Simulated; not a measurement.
Values are calculated unless marked as measured or tabulated.
Neutral plutonium, 94 electrons, occupied as [Rn] 5f6 7s2.

Level of theory: scalar-relativistic Kohn-Sham, revPBE, spin-unpolarised, spherical densities, point nucleus (a radial shooting solver on a logarithmic mesh with Libxc functionals).

Energy parts (eV):
| part | energy |
|---|---|
| total | -804684.48 |
| kinetic | 956908.93 |
| electron-nucleus | -2046849.02 |
| Hartree | 298627.97 |
| exchange-correlation | -13372.36 |

Orbitals (lengths in bohr, moments of r in powers of bohr; r(90%) holds 90 % of the orbital's charge):
orbital,occ.,eigenvalue (eV),r(90%)
1s,2,-122413.0,0.0245
2s,2,-23075.87,0.0867
2p,6,-19003.74,0.0851
3s,2,-5865.407,0.210
3p,6,-4741.800,0.221
3d,10,-3804.248,0.208
4s,2,-1512.281,0.442
4p,6,-1145.866,0.482
4d,10,-789.7899,0.511
4f,14,-416.4154,0.526
5s,2,-337.3024,0.901
5p,6,-222.9646,1.02
5d,10,-105.9463,1.23
6s,2,-48.9845,2.02
6p,6,-22.3592,2.58
7s,2,-3.7868,6.13
5f,6,-1.9435,2.40
6d,0,-1.2625,6.22
7p,0,-0.9500,10.0

The highest occupied level is 5f at -1.943 eV. For comparison, the ionisation energy in NIST's Atomic Spectra Database is 6.026 eV (measured). In exact Kohn-Sham theory the highest level is minus the ionisation energy, but local and semilocal functionals leave it too shallow, through self-interaction and a potential that decays too fast; potentials with the right tail come closer.

Beside tabulated values, note that spin-unpolarised runs miss the spin-polarisation part of the exchange energy of open shells, and scalar-relativistic runs lack spin-orbit coupling.

The calculation behind this took 0.46 s of wall time on one thread (processor not recorded).
